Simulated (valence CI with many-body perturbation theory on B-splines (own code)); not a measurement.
# Bk XCIII: E2, E3, M1, M2 decay

Computed by relativistic CI+MBPT: three valence electrons over a frozen Dirac-Fock core [He], a basis of 11 s, 11 p, 10 d, 8 f, 5 g, 2 h functions for each j, with the one-electron correlation potential Σ1, the two-electron term Σ2, the three-electron term Σ3, Breit, model QED; selected CI, second order for the rest, scaled by the run's own slope (own B-spline code, finite nucleus).

No measured spectrum was set against this ion. As an estimate, large intervals hold to a few tenths of a per cent, small ones and those within an open d or f shell to about a per cent.

Lines 1 to 50 of 97 in falling wavelength, among levels below 32501 eV, chosen from the decays that carry over 1 % of a level's rate. Wavelengths and rates use the calculated energies. Electric multipoles are in the length gauge, E1 and E2 with the static RPA response of the core. S is in atomic units (e²a₀⁴ for E2 and M2, e²a₀⁶ for E3), for M1 in squared Bohr magnetons. Weak lines are less certain than strong ones. Lines between different terms over intervals too small for the method are left out, as are lines whose strength nearly cancels. The highest levels of a list are the least certain.

Levels are named by their leading jj configuration (3d3/2^4 stands for four electrons in 3d with j = 3/2), which in mixed levels can hold well under half, so a name can repeat and another be missing. Letters in brackets count levels of one name in rising energy.

| λ vac (Å) | Upper | Lower | Type | A (s⁻¹) | S (a.u.) |
| --- | --- | --- | --- | --- | --- |
| 2.390 | (2s 2p1/2 2p3/2) J=3/2 [a] | (2s 2p1/2^2) J=1/2 | M1 | 7.05e+11 | 1.43e+00 |
| 2.371 | (2s 2p1/2 2p3/2) J=5/2 | (2s 2p1/2^2) J=1/2 | E2 | 1.44e+10 | 5.77e-06 |
| 2.345 | (2s 2p3/2 3p3/2) J=7/2 | (2s 2p1/2 3p3/2) J=5/2 | M1 | 6.29e+11 | 2.41e+00 |
| 2.345 | (2s 2p3/2 3d5/2) J=9/2 | (2s 2p1/2 3d5/2) J=7/2 | M1 | 6.34e+11 | 3.03e+00 |
| 2.341 | (2s 2p3/2^2) J=5/2 | (2s 2p1/2 2p3/2) J=5/2 | M1 | 5.89e+11 | 1.68e+00 |
| 2.331 | (2s^2 2p3/2) J=3/2 | (2s^2 2p1/2) J=1/2 | M1 | 6.21e+11 | 1.17e+00 |
| 2.331 | (2s^2 2p3/2) J=3/2 | (2s^2 2p1/2) J=1/2 | E2 | 1.89e+10 | 4.66e-06 |
| 2.184 | (2s 2p1/2 2p3/2) J=5/2 | (2s^2 2p1/2) J=1/2 | M2 | 2.86e+09 | 7.60e-07 |
| 1.452 | (2p1/2^2 5g9/2) J=9/2 | (2p1/2^2 3d5/2) J=5/2 | E2 | 7.17e+12 | 4.14e-04 |
| 1.452 | (2s 2p1/2 5g9/2) J=9/2 [b] | (2s 2p1/2 3d5/2) J=5/2 [b] | E2 | 5.89e+12 | 3.40e-04 |
| 1.450 | (2s 2p1/2 5g9/2) J=9/2 [a] | (2s 2p1/2 3d5/2) J=5/2 [a] | E2 | 6.75e+12 | 3.87e-04 |
| 1.450 | (2s 2p1/2 5g9/2) J=7/2 | (2s 2p1/2 3d5/2) J=3/2 | E2 | 3.49e+12 | 1.60e-04 |
| 1.450 | (2s^2 5g9/2) J=9/2 | (2s^2 3d5/2) J=5/2 | E2 | 7.10e+12 | 4.06e-04 |
| 1.450 | (2s 2p1/2 5g9/2) J=11/2 | (2s 2p1/2 3d5/2) J=7/2 | E2 | 7.16e+12 | 4.91e-04 |
| 1.395 | (2s 2p1/2 5g7/2) J=5/2 | (2s 2p1/2 3d3/2) J=1/2 | E2 | 4.46e+12 | 1.27e-04 |
| 1.395 | (2s 2p1/2 5g7/2) J=7/2 [b] | (2s 2p1/2 3d3/2) J=3/2 [b] | E2 | 4.64e+12 | 1.75e-04 |
| 1.394 | (2p1/2^2 5g7/2) J=7/2 | (2p1/2^2 3d3/2) J=3/2 | E2 | 6.71e+12 | 2.52e-04 |
| 1.392 | (2s^2 5g7/2) J=7/2 | (2s^2 3d3/2) J=3/2 | E2 | 6.68e+12 | 2.50e-04 |
| 1.392 | (2s 2p1/2 5g7/2) J=7/2 [a] | (2s 2p1/2 3d3/2) J=3/2 [a] | E2 | 6.10e+12 | 2.28e-04 |
| 1.391 | (2s 2p1/2 5g7/2) J=9/2 | (2s 2p1/2 3d3/2) J=5/2 | E2 | 6.65e+12 | 3.10e-04 |
| 0.8010 | (2s 2p1/2 3p1/2) J=1/2 [a] | (2s 2p1/2 2p3/2) J=3/2 [a] | E2 | 1.16e+13 | 6.81e-06 |
| 0.7991 | (2s 2p3/2 3p1/2) J=3/2 [a] | (2s 2p3/2^2) J=5/2 | E2 | 7.05e+12 | 8.20e-06 |
| 0.7989 | (2s^2 3p1/2) J=1/2 | (2s^2 2p3/2) J=3/2 | E2 | 1.48e+13 | 8.59e-06 |
| 0.7989 | (2s^2 3p1/2) J=1/2 | (2s^2 2p3/2) J=3/2 | M1 | 1.12e+12 | 4.23e-02 |
| 0.7340 | (2s 2p3/2 3p3/2) J=7/2 | (2s 2p3/2^2) J=3/2 | E2 | 5.94e+11 | 9.04e-07 |
| 0.7315 | (2s 2p1/2 3p3/2) J=5/2 | (2s 2p1/2 2p3/2) J=3/2 [b] | E2 | 2.04e+12 | 2.29e-06 |
| 0.7270 | (2s 2p3/2 3p3/2) J=7/2 | (2s 2p3/2^2) J=5/2 | E2 | 5.73e+12 | 8.30e-06 |
| 0.7265 | (2s 2p1/2 3p3/2) J=5/2 | (2s 2p1/2 2p3/2) J=5/2 | E2 | 4.45e+12 | 4.82e-06 |
| 0.7263 | (2s 2p1/2 3p3/2) J=3/2 [a] | (2s 2p1/2 2p3/2) J=3/2 [a] | E2 | 5.90e+12 | 4.26e-06 |
| 0.7262 | (2s 2p3/2 3p3/2) J=1/2 [b] | (2s 2p3/2^2) J=3/2 | E2 | 9.83e+12 | 3.54e-06 |
| 0.7254 | (2s^2 3p3/2) J=3/2 | (2s^2 2p3/2) J=3/2 | E2 | 8.07e+12 | 5.79e-06 |
| 0.7193 | (2s 2p3/2 3p3/2) J=1/2 [b] | (2s 2p3/2^2) J=5/2 | E2 | 3.02e+12 | 1.04e-06 |
| 0.7085 | (2s 2p3/2 3d5/2) J=9/2 | (2s 2p3/2^2) J=5/2 | M2 | 7.88e+11 | 1.26e-06 |
| 0.7085 | (2s 2p3/2 3d5/2) J=9/2 | (2s 2p3/2^2) J=5/2 | E3 | 5.13e+10 | 1.46e-07 |
| 0.5561 | (2s 2p1/2 3p3/2) J=5/2 | (2s 2p1/2^2) J=1/2 | E2 | 7.72e+12 | 2.20e-06 |
| 0.5547 | (2s 2p3/2 3p3/2) J=7/2 | (2s 2p1/2 2p3/2) J=5/2 | E2 | 3.96e+12 | 1.49e-06 |
| 0.5547 | (2s 2p3/2 3p3/2) J=7/2 | (2s 2p1/2 2p3/2) J=5/2 | M1 | 5.86e+11 | 2.97e-02 |
| 0.5536 | (2s 2p3/2 3p3/2) J=7/2 | (2s 2p1/2 2p3/2) J=3/2 [a] | E2 | 6.69e+12 | 2.49e-06 |
| 0.5533 | (2s^2 3p3/2) J=3/2 | (2s^2 2p1/2) J=1/2 | E2 | 1.04e+13 | 1.93e-06 |
| 0.5530 | (2s 2p3/2 3p3/2) J=1/2 [b] | (2s 2p1/2 2p3/2) J=3/2 [b] | E2 | 9.82e+12 | 9.08e-07 |
| 0.5514 | (2s^2 4p1/2) J=1/2 | (2s^2 2p3/2) J=3/2 | E2 | 4.44e+12 | 4.04e-07 |
| 0.5448 | (2p1/2 2p3/2 3d3/2) J=5/2 [a] | (2s 2p1/2 2p3/2) J=1/2 | E2 | 2.04e+13 | 5.24e-06 |
| 0.5444 | (2p1/2 2p3/2 3d3/2) J=7/2 | (2s 2p1/2 2p3/2) J=3/2 [b] | E2 | 3.45e+13 | 1.18e-05 |
| 0.5439 | (2s 2p3/2 3d5/2) J=9/2 | (2s 2p1/2 2p3/2) J=5/2 | M2 | 4.76e+11 | 2.02e-07 |
| 0.5439 | (2s 2p3/2 3d5/2) J=9/2 | (2s 2p1/2 2p3/2) J=5/2 | E3 | 6.59e+10 | 2.95e-08 |
| 0.5436 | (2s 2p1/2 3d3/2) J=5/2 | (2s^2 2p1/2) J=1/2 | E2 | 5.09e+13 | 1.29e-05 |
| 0.5432 | (2p1/2^2 3d3/2) J=3/2 | (2s 2p1/2^2) J=1/2 | E2 | 6.93e+13 | 1.17e-05 |
| 0.5429 | (2s 2p3/2 3d5/2) J=9/2 | (2s 2p1/2 2p3/2) J=3/2 [a] | E3 | 1.39e+11 | 6.15e-08 |
| 0.5420 | (2p1/2 2p3/2 3d3/2) J=5/2 [a] | (2s 2p1/2 2p3/2) J=5/2 | E2 | 1.81e+13 | 4.54e-06 |
| 0.5416 | (2p1/2 2p3/2 3d3/2) J=7/2 | (2s 2p1/2 2p3/2) J=5/2 | E2 | 2.91e+13 | 9.69e-06 |

Time and hardware: the run behind this took 1.8 min (wall time) on one thread of Intel Xeon Platinum 8259CL (Skylake/Cascade Lake). The host was shared with other jobs.
